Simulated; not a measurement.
Program: an electronic-structure code.

Input:

```yaml
crystal:
  periodic: [false, false, false]
  atoms:
    - { symbol: Si, position_ang: [-1.027084, 0.102293, 0.411715] }
    - { symbol: H, position_ang: [-0.844426, 1.223461, -0.536798] }
    - { symbol: H, position_ang: [-1.722762, -1.089538, -0.123621] }
    - { symbol: H, position_ang: [0.333548, -0.333914, 0.889868] }
    - { symbol: "N", position_ang: [-2.039627, 0.723264, 1.684473] }
    - { symbol: H, position_ang: [1.30118, -0.630906, -1.673919] }
    - { symbol: O, position_ang: [0.390479, -0.846352, -1.968133] }
    - { symbol: H, position_ang: [2.719813, 0.945843, -0.827535] }
    - { symbol: O, position_ang: [2.678991, 0.004443, -0.596565] }
    - { symbol: H, position_ang: [-2.377468, 0.098462, 2.407099] }
    - { symbol: H, position_ang: [-1.847339, 1.638808, 2.073207] }
    - { symbol: H, position_ang: [0.346063, -1.812501, -1.917381] }
    - { symbol: H, position_ang: [2.088632, -0.023265, 0.177491] }
basis:
  gaussian: { orbitals: "6-31G*" }
hamiltonian:
  xc: b3lyp
  dispersion: d4
neb:
  order_check: false
  images: 6
  f_tol: 0.05
  max_iterations: 8
  climbing: false
  final_atoms:
    - { symbol: Si, position_ang: [-1.027084, 0.102293, 0.411715] }
    - { symbol: H, position_ang: [-0.844426, 1.223461, -0.536798] }
    - { symbol: H, position_ang: [-1.722762, -1.089538, -0.123621] }
    - { symbol: H, position_ang: [0.333548, -0.333914, 0.889868] }
    - { symbol: "N", position_ang: [-2.039627, 0.723264, 1.684473] }
    - { symbol: H, position_ang: [1.30118, -0.630906, -1.673919] }
    - { symbol: O, position_ang: [0.390479, -0.846352, -1.968133] }
    - { symbol: H, position_ang: [2.719813, 0.945843, -0.827535] }
    - { symbol: O, position_ang: [2.678991, 0.004443, -0.596565] }
    - { symbol: H, position_ang: [-2.377468, 0.098462, 2.407099] }
    - { symbol: H, position_ang: [-1.847339, 1.638808, 2.073207] }
    - { symbol: H, position_ang: [0.346063, -1.812501, -1.917381] }
    - { symbol: H, position_ang: [2.088632, -0.023265, 0.177491] }
  initial_path: idpp
```

Run as:

```bash
$ dft run input.yaml --threads 2 --pin off --max-ram 3072MiB --backend cpu --events-out ev --progress --plain --runs-dir out
```

Problem. What does the program answer?

Solution. The input was rejected before any iteration.

```
Error: invalid value for `neb.final_atoms`: is identical to crystal.atoms — the two endpoints must differ for a path to exist
```

Timing: the B3LYP-D4/6-31G* path search behind this (13 atoms in its input) lasted 0.02 s of wall time on 2 threads of Arm Neoverse V2. The host was shared, and the program was a development build.
